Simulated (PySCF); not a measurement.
From one molecule to another.

First species: C₅H₉NOSi.
SMILES: `C=C[Si@H](N=C)C(C)=O`

Second species: C₄H₁₂N₂Si.
InChI=1S/C4H12N2Si/c1-4(2)3-5-6-7/h3-4,6H,1-2,7H3/b5-3-

Levels: PBE0/def2-SVPD for dipole moment, HOMO energy, LUMO energy, HOMO–LUMO gap, static isotropic polarisability and electronic spatial extent ⟨r²⟩ about the centre of nuclear charge; TDDFT PBE0/def2-SVPD for lowest singlet excitation; TDA PBE0/def2-SVPD for lowest triplet excitation (Tamm–Dancoff); GFN2-xTB for rotational constant A and rotational constant C. Geometries: GFN2-xTB. Each species is one conformer at its optimised geometry, gas phase, non-relativistic unless stated; the electronic structure was computed with PySCF and density fitting.

The conformers computed, where there is a choice (atom-mapped SMILES and torsion angles):
- `[CH2:1]=[CH:2][Si@H:3]([N:4]=[CH2:5])[C:6]([CH3:7])=[O:8]`: C1–C2–Si3–N4 156°, C2–Si3–N4–C5 126°, C2–Si3–C6–C7 71°
- `[CH3:1][CH:2]([CH3:3])/[CH:4]=[N:5]\[NH:6][SiH3:7]`: C1–C2–C4–N5 147°, C4–N5–N6–Si7 -176°

Values for the first species:

```
Dipole moment                                                     : 3.19 D
HOMO energy                                                       : -6.61 eV
LUMO energy                                                       : -1.37 eV
HOMO–LUMO gap                                                     : 5.24 eV
Lowest singlet excitation                                         : 3.43 eV
Lowest triplet excitation (Tamm–Dancoff)                          : 2.74 eV
Static isotropic polarisability                                   : 98.9 au
Electronic spatial extent ⟨r²⟩ about the centre of nuclear charge : 1281 bohr²
Rotational constant A                                             : 1.765 GHz
Rotational constant C                                             : 1.002 GHz
```

Q: Estimate the same properties for the second species, and the change in each.

A: 
| property | first | second | second less first |
| --- | --- | --- | --- |
| dipole moment | 3.19 D | 2.17 D | -1.02 D |
| HOMO energy | -6.61 eV | -6.44 eV | +0.17 eV |
| LUMO energy | -1.37 eV | 0.15 eV | +1.52 eV |
| HOMO–LUMO gap | 5.24 eV | 6.59 eV | +1.35 eV |
| lowest singlet excitation | 3.43 eV | 5.47 eV | +2.04 eV |
| lowest triplet excitation (Tamm–Dancoff) | 2.74 eV | 3.97 eV | +1.23 eV |
| static isotropic polarisability | 98.9 au | 96.4 au | -2.5 au |
| electronic spatial extent ⟨r²⟩ about the centre of nuclear charge | 1281 bohr² | 1488 bohr² | +207 bohr² |
| rotational constant A | 1.765 GHz | 5.582 GHz | +3.817 GHz |
| rotational constant C | 1.002 GHz | 0.816 GHz | -0.186 GHz |

On the first: A dipole of 3.19 D is allowed in C1, and pure rotational transitions are dipole-allowed. The 8 singlets span 3.43 to 6.15 eV, and their oscillator strengths add up to 0.16.

On the second: The principal polarisabilities are 78.1, 83.4 and 127.6 au; their mean is the isotropic value. The vertical singlet–triplet gap S1 − T1 is 1.50 eV (TDDFT singlet less Tamm–Dancoff triplet; S1: HOMO→LUMO+1, weight 0.54, beside HOMO→LUMO, weight 0.45; T1: HOMO→LUMO, weight 0.69). GFN2-xTB frequencies show an imaginary mode (23i cm⁻¹), so this geometry is no minimum at that level.

Cost: of two timed runs behind this (TDDFT PBE0/def2-SVPD; inputs of 17 to 19 atoms), the shorter took 46 s of wall time and the longer 84 s, on one thread of Arm Neoverse N1 or Arm Neoverse V1. The hosts were shared with other jobs, which can slow a run.
